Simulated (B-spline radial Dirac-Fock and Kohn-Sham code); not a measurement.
## The Na-like isoelectronic sequence (11 electrons), Z = 91 to 100

Level of theory: ΔSCF Dirac-Fock with Breit, self-energy and vacuum polarisation, finite nucleus, configuration average; a radial finite-basis atomic code. Binding energies in eV, tabulated ground configurations ([Ne] 3s1 throughout). The model has no electron correlation.

```
  ion    2p1/2    2p3/2  outermost level  NIST ionisation energy
Pa⁸⁰⁺  28131.0  24431.9     11836.3 (3s)             11840 ± 150
 U⁸¹⁺  28933.1  25029.1     12164.6 (3s)             12160 ± 160
Np⁸²⁺  29753.1  25634.0     12500.1 (3s)             12500 ± 170
Pu⁸³⁺  30591.1  26246.6     12841.6 (3s)             12840 ± 190
Am⁸⁴⁺        ?        ?                ?                       ?
Cm⁸⁵⁺  32324.5  27494.9     13546.3 (3s)             13550 ± 220
Bk⁸⁶⁺  33220.9  28130.7     13909.3 (3s)             13910 ± 240
Cf⁸⁷⁺  34137.8  28774.3     14279.5 (3s)             14280 ± 250
Es⁸⁸⁺  35076.0  29425.6     14657.3 (3s)             14700 ± 300
Fm⁸⁹⁺  36036.2  30084.8     15042.7 (3s)             15000 ± 300
```

Task: Fill in the row of Am⁸⁴⁺.

Result: 2p1/2 31448.1, 2p3/2 26866.9, outermost 13190.3 (3s), NIST 13190 ± 200 eV.

NIST's values are for the lowest levels; a dash marks a value that is missing or belongs to another shell. Their kind here: theoretical. 

Values without a named source are computed, but for edge energies of neutral atoms, which are taken from tables.
